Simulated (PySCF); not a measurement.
H₈Si₄. Atoms are numbered in the order given.

```xyz
12

Si     1.1453     1.1453    -0.2852
Si     1.1453    -1.1453     0.2852
Si    -1.1453    -1.1453    -0.2852
Si    -1.1453     1.1453     0.2852
H      2.0864     2.0864     0.3944
H      1.2802     1.2802    -1.7708
H      1.2802    -1.2802     1.7708
H      2.0864    -2.0864    -0.3944
H     -2.0864    -2.0864     0.3944
H     -1.2802    -1.2802    -1.7708
H     -1.2802     1.2802     1.7708
H     -2.0864     2.0864    -0.3944
```
Charge 0, spin multiplicity 1.

Coordinates come from a PBE0-D3(BJ)/def2-SVP optimisation.

Calculation: HF/def2-TZVP (PySCF).

ESP charges are fitted to the potential on shells at 1.4 to 2.0 van der Waals radii. Atomic charges (e):

| atom | ESP fit | IAO | Mulliken | meta-Löwdin |
|---|---|---|---|---|
| Si1 | 0.12 | 0.28 | [?] | 0.22 |
| Si2 | 0.12 | 0.28 | [?] | 0.22 |
| Si3 | 0.12 | 0.28 | [?] | 0.22 |
| Si4 | 0.12 | 0.28 | [?] | 0.22 |
| H5 | -0.06 | -0.13 | [?] | -0.10 |
| H6 | -0.07 | -0.15 | [?] | -0.11 |
| H7 | -0.07 | -0.15 | [?] | -0.11 |
| H8 | -0.06 | -0.13 | [?] | -0.10 |
| H9 | -0.06 | -0.13 | [?] | -0.10 |
| H10 | -0.07 | -0.15 | [?] | -0.11 |
| H11 | -0.07 | -0.15 | [?] | -0.11 |
| H12 | -0.06 | -0.13 | [?] | -0.10 |

Task: Complete the blanks. (An estimate is asked for; the answer gives what the named calculation found.)

Result: 
- Si1, Mulliken: 0.07
- Si2, Mulliken: 0.07
- Si3, Mulliken: 0.07
- Si4, Mulliken: 0.07
- H5, Mulliken: -0.04
- H6, Mulliken: -0.03
- H7, Mulliken: -0.03
- H8, Mulliken: -0.04
- H9, Mulliken: -0.04
- H10, Mulliken: -0.03
- H11, Mulliken: -0.03
- H12, Mulliken: -0.04

Task: Give the Mayer and Wiberg (Löwdin basis) orders of the bonds. (An estimate is asked for; the answer gives what the named calculation found.)

Result: 
```json
[
 {"bond": "Si1–Si2", "Mayer": "0.96", "Wiberg": "1.09"},
 {"bond": "Si2–Si3", "Mayer": "0.96", "Wiberg": "1.09"},
 {"bond": "Si1–Si4", "Mayer": "0.96", "Wiberg": "1.09"},
 {"bond": "Si3–Si4", "Mayer": "0.96", "Wiberg": "1.09"},
 {"bond": "Si1–H5", "Mayer": "0.96", "Wiberg": "0.95"},
 {"bond": "Si1–H6", "Mayer": "0.95", "Wiberg": "0.93"},
 {"bond": "Si2–H7", "Mayer": "0.95", "Wiberg": "0.93"},
 {"bond": "Si2–H8", "Mayer": "0.96", "Wiberg": "0.95"},
 {"bond": "Si3–H9", "Mayer": "0.96", "Wiberg": "0.95"},
 {"bond": "Si3–H10", "Mayer": "0.95", "Wiberg": "0.93"},
 {"bond": "Si4–H11", "Mayer": "0.95", "Wiberg": "0.93"},
 {"bond": "Si4–H12", "Mayer": "0.96", "Wiberg": "0.95"}
]
```
